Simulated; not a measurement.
Cost and result for the atomization energy of CH2ClGaS (6 atoms, 4 bonds).

```csv
atom,x (Å),y (Å),z (Å)
Cl1,0.598,-0.762,-2.160
Ga2,-0.880,0.959,-2.249
C3,0.147,-0.136,1.130
S4,-0.886,1.030,0.758
H5,0.382,-0.368,2.168
H6,0.638,-0.723,0.352
```

Charge 0, multiplicity 1. Correlated methods include outer-core shells of Ga, which these sets cover unevenly. Scalar relativity is left out up to krypton. The bonds changed during the relaxation, so this is another structure than the one it started from. The geometry is a stationary point of PBE0-D4/def2-TZVP. Program: an electronic-structure code. All runs use 2 threads of an Intel Xeon Platinum 8223CL on a shared host. Times are those of one run each, without the atoms' runs, and a repeat can differ threefold. Electronic energies, without spin–orbit coupling; frozen cores. CCSD(T)/CBS adds CCSD(T) − MP2 in def2-TZVPP to the MP2 limit, and its time is that of the two runs behind it. T1 = 0.016; the RHF reference is unstable towards UHF. With those shells the extrapolation isn't a true limit. B3LYP takes the VWN-RPA correlation (the form of Gaussian; ORCA's B3LYP/G).

CCSD(T)/CBS is a level of theory with its own doubt, some kJ/mol a heavy atom from the limit and from the frozen cores, so smaller differences don't rank the functionals.

```json
{"level": "LDA (SPW92)/def2-TZVPP", "functions": "191", "wall time": "1.7 s"}
{"level": "revPBE-D4/def2-TZVPP", "functions": "191", "wall time": "2.1 s"}
{"level": "PBE-D4/def2-TZVPP (with forces)", "functions": "191", "wall time": "2.9 s"}
{"level": "BHLYP-D4/def2-TZVPP", "functions": "191", "wall time": "4 s"}
{"level": "CCSD(T)/def2-SVP", "functions": "92", "wall time": "4.3 s"}
{"level": "B3LYP-D4/def2-TZVPP (with forces)", "functions": "191", "wall time": "5.5 s"}
{"level": "r2SCANh-D4/def2-TZVPP", "functions": "191", "wall time": "6 s"}
{"level": "B2PLYP/def2-TZVPP", "functions": "191", "wall time": "6.5 s"}
{"level": "B97M-V/def2-TZVPP", "functions": "191", "wall time": "8.5 s"}
{"level": "ωB97M-V/def2-TZVPP (with forces)", "functions": "191", "wall time": "12 s"}
{"level": "MP2/def2-QZVPP", "functions": "346", "wall time": "35 s"}
{"level": "CCSD(T)/def2-TZVPP", "functions": "191", "wall time": "59 s"}
{"level": "CCSD(T)/CBS(def2)", "functions": "–", "wall time": "94 s"}
```

What atomization energy does each give, and how far from CCSD(T)/CBS? (An estimate is asked.)

Computed: 
```json
{"level": "LDA (SPW92)/def2-TZVPP", "atomization (kcal/mol)": "516.4", "difference from CCSD(T)/CBS": "69.5", "per bond": "17.4"}
{"level": "revPBE-D4/def2-TZVPP", "atomization (kcal/mol)": "447.7", "difference from CCSD(T)/CBS": "0.8", "per bond": "0.2"}
{"level": "PBE-D4/def2-TZVPP (with forces)", "atomization (kcal/mol)": "459.6", "difference from CCSD(T)/CBS": "12.7", "per bond": "3.2"}
{"level": "BHLYP-D4/def2-TZVPP", "atomization (kcal/mol)": "427.8", "difference from CCSD(T)/CBS": "-19.1", "per bond": "-4.8"}
{"level": "CCSD(T)/def2-SVP", "atomization (kcal/mol)": "415.8", "difference from CCSD(T)/CBS": "-31.1", "per bond": "-7.8"}
{"level": "B3LYP-D4/def2-TZVPP (with forces)", "atomization (kcal/mol)": "444.6", "difference from CCSD(T)/CBS": "-2.3", "per bond": "-0.6"}
{"level": "r2SCANh-D4/def2-TZVPP", "atomization (kcal/mol)": "443.3", "difference from CCSD(T)/CBS": "-3.6", "per bond": "-0.9"}
{"level": "B2PLYP/def2-TZVPP", "atomization (kcal/mol)": "438.3", "difference from CCSD(T)/CBS": "-8.6", "per bond": "-2.2"}
{"level": "B97M-V/def2-TZVPP", "atomization (kcal/mol)": "450.1", "difference from CCSD(T)/CBS": "3.2", "per bond": "0.8"}
{"level": "ωB97M-V/def2-TZVPP (with forces)", "atomization (kcal/mol)": "447.5", "difference from CCSD(T)/CBS": "0.6", "per bond": "0.2"}
{"level": "MP2/def2-QZVPP", "atomization (kcal/mol)": "450.6", "difference from CCSD(T)/CBS": "3.7", "per bond": "0.9"}
{"level": "CCSD(T)/def2-TZVPP", "atomization (kcal/mol)": "431.8", "difference from CCSD(T)/CBS": "-15.1", "per bond": "-3.8"}
{"level": "CCSD(T)/CBS(def2)", "atomization (kcal/mol)": "446.9", "difference from CCSD(T)/CBS": "0.0", "per bond": "0.0"}
```

Leaving LDA and LC-ωPBE aside and taking each functional with its dispersion term where it has one, the values spread over 31.8 kcal/mol, from BHLYP-D4 to PBE-D4. LDA lies +61.3 kcal/mol from PBE without D4, its usual overbinding. From PBE to PBE0 (25 % exact exchange), in def2-TZVPP and without D4, the atomization energy moves by −12.0 kcal/mol: exact exchange takes away binding that semilocal exchange gives to molecules. The D4 term adds +7.3 kcal/mol with B3LYP and +3.8 kcal/mol with PBE0; it sums over pairs of atoms, weighted by their polarisabilities, and B3LYP, whose exchange is more repulsive, gets the larger term.
